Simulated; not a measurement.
The astatine ion At41+, configuration [Kr] 4d8. Calculated with a radial shooting solver on a logarithmic mesh with Libxc functionals: scalar-relativistic Kohn-Sham, PBEsol, spin-polarised, spherical densities, finite nucleus; open shells are filled with parallel spins first (spin-orbit coupling, left out, can overturn this in heavy ions); Fermi nuclear charge, rms radius 5.5391 fm. Some entries of the table are withheld. Estimate them.

orbital,occ.,eigenvalue (eV),r(max) (bohr)
1s up,1,-97635.31,0.009306
1s down,1,-97635.24,0.009306
2s up,1,-19190.68,0.05435
2s down,1,-19188.18,0.05435
2p up,3,-16601.26,0.04557
2p down,3,-16599.14,0.04556
3s up,1,-6029.443,0.1529
3s down,1,-6028.065,0.1529
3p up,3,-5291.927,0.1536
3p down,3,-5290.420,0.1536
3d up,5,-4583.245,(1)
3d down,5,-4581.099,(2)
4s up,1,-2606.401,0.3304
4s down,1,-2600.941,0.3303
4p up,3,-2341.475,(3)
4p down,3,-2336.123,(4)
4d up,5,-2063.605,(5)
4d down,3,-2058.221,(6)

Answer. 
(1) 3d up r(max) (bohr): 0.1251
(2) 3d down r(max) (bohr): 0.1252
(3) 4p up r(max) (bohr): 0.3448
(4) 4p down r(max) (bohr): 0.3448
(5) 4d up r(max) (bohr): 0.3406
(6) 4d down r(max) (bohr): 0.3406

The calculation behind this took 0.19 s of wall time on one thread (processor not recorded).
